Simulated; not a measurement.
Problem. These are the eigenvalues of the occupied orbitals of an atom or ion with whole-number occupations (hartree). All-electron calculation, non-relativistic Kohn-Sham, LB94 model potential, spin-polarised, spherical densities, point nucleus. Program: a radial shooting solver on a logarithmic mesh with Libxc functionals.

1s down: -4361.396
1s up: -4361.396
2s down: -811.3214
2s up: -811.3186
2p down: -789.0011
2p up: -788.9991
3s up: -247.0556
3s down: -247.0319
3p up: -235.9087
3p down: -235.8894
3d up: -215.0624
3d down: -215.0531
4s up: -99.77121
4s down: -99.70947
4p up: -94.44736
4p down: -94.38479
4d up: -84.51876
4d down: -84.45423
4f up: -70.80854
4f down: -70.74478

Which element is it, and in what charge state? The configuration may be excited. Open shells, if any, are filled with parallel spins first.

Solution. Z = 99, einsteinium, charge +40: Es40+ in [Kr] 4d10 4f13. The list shows which subshells hold electrons but not how many an open one holds; the 1s level, -4361.4 hartree, gives Z - s = 93.4 by -(Z - s)^2/2, which with screening narrows Z to a few neighbours, and the depths of the outer levels then fix element, charge and occupations together.

The calculation behind this took 0.21 s (wall time) on one thread (processor not recorded).
